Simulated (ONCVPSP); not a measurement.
## Pseudopotential generation for nitrogen: ONCV, PBEsol, scalar-relativistic.

ONCVPSP 4.0.1 was run on this input:

```
# ATOM AND REFERENCE CONFIGURATION
# atsym  z   nc   nv     iexc    psfile
  N 7.00    1    2  -116133      upf
#
#   n    l    f
    1    0    2.00
    2    0    2.00
    2    1    3.00
#
# PSEUDOPOTENTIAL AND OPTIMIZATION
# lmax
    2
#
#   l,   rc,      ep,       ncon, nbas, qcut
    0    1.05    0.00    3    6    6.60
    1    1.40    0.00    3    6    9.30
    2    1.10    0.36    4    7    8.30
#
# LOCAL POTENTIAL
# lloc, lpopt,  rc(5),   dvloc0
    4    4    0.95    2.00
#
# VANDERBILT-KLEINMAN-BYLANDER PROJECTORs
# l, nproj, debl
    0    2    2.30
    1    2    4.00
    2    1    3.90
#
# MODEL CORE CHARGE
# icmod, fcfact, rcfact
    0    0.00    0.00
#
# LOG DERIVATIVE ANALYSIS
# epsh1, epsh2, depsh
   -2.00    5.00    0.02
#
# OUTPUT GRID
# rlmax, drl
    6.00    0.01
#
# TEST CONFIGURATIONS
# ncnf
    4
# nvcnf
#   n    l    f
    2
    2    0    2.00
    2    1    2.00
#
    2
    2    0    2.00
    2    1    1.00
#
    2
    2    0    2.00
    2    1    0.00
#
    2
    2    0    1.00
    2    1    0.00
#
```

Command:

```bash
oncvpsp.x < N.dat > N.out
```

Output (shortened: citation, most of the input echo, consistency checks and plot data are left out):

```
ONCVPSP  (Optimized Norm-Conservinng Vanderbilt PSeudopotential)
scalar-relativistic version 4.0.1

#   n    l    f        energy (Ha)
    1    0    2.00    -1.4078261E+01
    2    0    2.00    -6.7823740E-01
    2    1    3.00    -2.5857614E-01

Reference configufation results
  iterations    23
  all-electron total energy (Ha)   -5.42417131D+01

Begin loop to  construct optimized pseudo wave functions
and semi-local pseudopoentials for all angular momenta

   Wellstate for l =  0  n =  4
     eigenvalue =   1.6218
     asymptotic potential =   2.1218
     half-point radius =  3.7928

Calculating optimized projector #   1

 for l=   0

    Fraction of norm inside rc  0.369348
    Optimizing pswf for qcut=   6.61 a_B^-1,  ecut=  21.84 Ha
    Residual kinetic energy error=  1.05D-03 Ha

    Energy error per electron        Cutoff
         Ha          eV             Ha
         0.01000     0.27211       13.88
         0.00100     0.02721       22.41
         0.00010     0.00272       77.98

Calculating optimized projector #   2

 for l=   0

    Fraction of norm inside rc  0.066539
    Optimizing pswf for qcut=   6.61 a_B^-1,  ecut=  21.84 Ha
    Residual kinetic energy error=  6.87D-04 Ha

    Energy error per electron        Cutoff
         Ha          eV             Ha
         0.01000     0.27211       11.77
         0.00100     0.02721       20.61
         0.00010     0.00272       42.20
         0.00001     0.00027       89.04

   Wellstate for l =  1  n =  5
     eigenvalue =   3.7414
     asymptotic potential =   4.2414
     half-point radius =  3.4743

Calculating optimized projector #   1

 for l=   1

    Fraction of norm inside rc  0.550644
    Optimizing pswf for qcut=   9.29 a_B^-1,  ecut=  43.18 Ha
    Residual kinetic energy error=  9.73D-07 Ha

    Energy error per electron        Cutoff
         Ha          eV             Ha
         0.01000     0.27211       20.80
         0.00100     0.02721       28.22
         0.00010     0.00272       33.75
         0.00001     0.00027       38.40

Calculating optimized projector #   2

 for l=   1

    Fraction of norm inside rc  0.087410
    Optimizing pswf for qcut=   9.29 a_B^-1,  ecut=  43.18 Ha
    Residual kinetic energy error=  1.48D-05 Ha

    Energy error per electron        Cutoff
         Ha          eV             Ha
         0.01000     0.27211       24.60
         0.00100     0.02721       32.35
         0.00010     0.00272       38.53
         0.00001     0.00027       45.07

   Wellstate for l =  2  n =  3
     eigenvalue =   0.3600
     asymptotic potential =   0.8600
     half-point radius =  6.4206

Calculating optimized projector #   1

 for l=   2

    Fraction of norm inside rc  0.002736
    Optimizing pswf for qcut=   8.31 a_B^-1,  ecut=  34.55 Ha
    Residual kinetic energy error=  1.25D-06 Ha

    Energy error per electron        Cutoff
         Ha          eV             Ha
         0.01000     0.27211        1.82
         0.00100     0.02721        5.95
         0.00010     0.00272       14.26
         0.00001     0.00027       25.12

Construct Vanderbilt / Kleinmman-Bylander projectors

B matrix Hermiticity error, ll=   0
   1   2   -9.8508E-05

  Orthonormal projector coefficients  6.1728E+00  1.4178E+00

B matrix Hermiticity error, ll=   1
   1   2    1.0099E-04

  Orthonormal projector coefficients -5.2304E+00 -9.2768E-01

Pseudoatom total energy   -9.601162

Diagnostic tests using Vanderbilt-Kleinman-Bylander pseudopotentials
  1 or more projectors used as specified by nproj input data

   l    rcore       rmatch      e in        delta e   norm test  slope test

   0   1.0519859   1.0839265  -0.6782374   0.0000474   1.0000580   1.0007118
   0   1.0519859   1.0839265   1.6217626   0.0001118   1.0001886   1.0001886

   1   1.4018870   1.4444513  -0.2585761  -0.0000091   1.0000137   0.9999983
   1   1.4018870   1.4444513   3.7414239   0.0000077   1.0000939   1.0000939

   2   1.1035545   1.1370608   0.3600000   0.0000330   1.0000018   1.0000018

 Testing for bound ghosts
   n   l    E NL Schr. Eq   E Basis Diag.   E Cutoff

   1   0       -0.678190       -0.649711    112.97

   2   1       -0.258585       -0.247090     78.17

 Testing for highly-localized positive-energy ghosts
       l    <radius>/rc     E Basis Diag.   E Cutoff

Test configuration 0

   n   l     f        eae           eps        diff
   1   0  2.0000  -14.07826094
   2   0  2.0000   -0.67823740   -0.67819000    4.74D-05
   2   1  3.0000   -0.25857614   -0.25858520   -9.06D-06

    Total energies and differences
      AE_ref= -5.42417131D+01  AE_tst= -5.42417131D+01  dif=  0.00D+00
      PS_ref= -9.60116180D+00  PS_tst= -9.60116180D+00  dif= -1.78D-15
      PSP excitation error=  1.78D-15

Test configuration 1

   n   l     f        eae           eps        diff
   1   0  2.0000  -14.70031204
   2   0  2.0000   -1.18720198   -1.18716979    3.22D-05
   2   1  2.0000   -0.75697434   -0.75555474    1.42D-03

    Total energies and differences
      AE_ref= -5.42417131D+01  AE_tst= -5.37448299D+01  dif=  4.97D-01
      PS_ref= -9.60116180D+00  PS_tst= -9.10473791D+00  dif=  4.96D-01
      PSP excitation error=  4.59D-04

Test configuration 2

   n   l     f        eae           eps        diff
   1   0  2.0000  -15.51414266
   2   0  2.0000   -1.79931263   -1.79714940    2.16D-03
   2   1  1.0000   -1.37310305   -1.36539412    7.71D-03

    Total energies and differences
      AE_ref= -5.42417131D+01  AE_tst= -5.26887532D+01  dif=  1.55D+00
      PS_ref= -9.60116180D+00  PS_tst= -8.05258220D+00  dif=  1.55D+00
      PSP excitation error=  4.38D-03

Test configuration 3

   n   l     f        eae           eps        diff
   1   0  2.0000  -16.50284249
   2   0  2.0000   -2.49361961   -2.48280488    1.08D-02

    Total energies and differences
      AE_ref= -5.42417131D+01  AE_tst= -5.09657752D+01  dif=  3.28D+00
      PS_ref= -9.60116180D+00  PS_tst= -6.34486183D+00  dif=  3.26D+00
      PSP excitation error=  1.96D-02

Test configuration 4

psatom: WARNING lschvkbb convergence error n,l,iter=   2   1   4
ea(ii),et,emin,emax -2.826469E-01 -3.109116E-01 -3.109116E-01 -3.109116E-01
run_config: WARNING for fully non-local PS atom, stg. 1
 WARNING no output for configuration 5
```

The run took about 2.3 s on one core of a shared server CPU.
